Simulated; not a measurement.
Input:
A basis named .json is the Basis Set Exchange file of that set.

Input:
```yaml
crystal:
  periodic: [false, false, false]
  atoms:
    - {symbol: Si, position_ang: [-0.00674366, -0.19492723, 0.00764285]}
    - {symbol: Cl, position_ang: [2.30743074, 0.06672930, 0.07200120]}
    - {symbol: Cl, position_ang: [-2.29751271, 0.21995399, -0.08324168]}
    - {symbol: H, position_ang: [-0.07602845, -1.02381537, 1.24471350]}
    - {symbol: H, position_ang: [0.00183316, -1.12081928, -1.16062514]}
basis:
  gaussian:
    orbitals: aug-cc-pV_T+d_Z.json
hamiltonian:
  xc: hf
total_charge: -1
magnetization: {spin_polarized: true, initial_magnetization: 1}
```

Problem. Predict the final energy.

Solution. -1209.25118 Eh (HF/aug-cc-pV(T+d)Z). The basis has 211 functions.
